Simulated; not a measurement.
Species: Ac XIV. Configuration: [Xe] 4f14 5d8.

Calculated with a radial shooting solver on a logarithmic mesh with Libxc functionals: scalar-relativistic Kohn-Sham, PBE, spin-polarised, spherical densities, finite nucleus; open shells are filled with parallel spins first (spin-orbit coupling, left out, can overturn this in heavy ions); Fermi nuclear charge, rms radius 5.6697 fm.

Energy parts (eV):
part                       energy
total                  -697797.75
kinetic                 809300.82
electron-nucleus      -1740757.98
Hartree                 245558.78
exchange-correlation    -11899.38

Orbitals (lengths in bohr, moments of r in powers of bohr):
| orbital | occ. | eigenvalue (eV) | <1/r> |
|---|---|---|---|
| 1s up | 1 | -107202.8 | 115.7 |
| 1s down | 1 | -107202.8 | 115.7 |
| 2s up | 1 | -19965.44 | 27.25 |
| 2s down | 1 | -19965.04 | 27.25 |
| 2p up | 3 | -16810.59 | 23.16 |
| 2p down | 3 | -16810.26 | 23.16 |
| 3s up | 1 | -5135.737 | 10.07 |
| 3s down | 1 | -5135.567 | 10.07 |
| 3p up | 3 | -4251.605 | 8.910 |
| 3p down | 3 | -4251.418 | 8.910 |
| 3d up | 5 | -3442.930 | 8.299 |
| 3d down | 5 | -3442.627 | 8.298 |
| 4s up | 1 | -1431.226 | 4.384 |
| 4s down | 1 | -1430.858 | 4.384 |
| 4p up | 3 | -1141.555 | 3.889 |
| 4p down | 3 | -1141.214 | 3.889 |
| 4d up | 5 | -836.0008 | 3.513 |
| 4d down | 5 | -835.5987 | 3.514 |
| 4f up | 7 | -507.3534 | 3.165 |
| 4f down | 7 | -506.8993 | 3.166 |
| 5s up | 1 | -463.2340 | 1.969 |
| 5s down | 1 | -461.3452 | 1.973 |
| 5p up | 3 | -373.5079 | 1.722 |
| 5p down | 3 | -371.3434 | 1.725 |
| 5d up | 5 | -273.6732 | 1.462 |
| 5d down | 3 | -271.4163 | 1.462 |

The highest occupied level is 5d down at -271.42 eV. The spin density at the nucleus is -29.33 e/bohr^3 (1s -0.73, 2s -6.93, 3s 0.41, 4s 6.96, 5s -29.05). The density falls to 0.001 e/bohr^3 at r = 2.10 bohr. Spin moment in Bohr magnetons: 2. Summed over all electrons, <r^2> = 18.18 bohr^2, which gives a Langevin (diamagnetic) susceptibility term of -14.4 x 10^-6 cm^3/mol. The electron density at the nucleus is 5.308e+06 e/bohr^3 (large components only).

Timing: the run behind this took 0.24 s of wall time on one thread (processor not recorded).
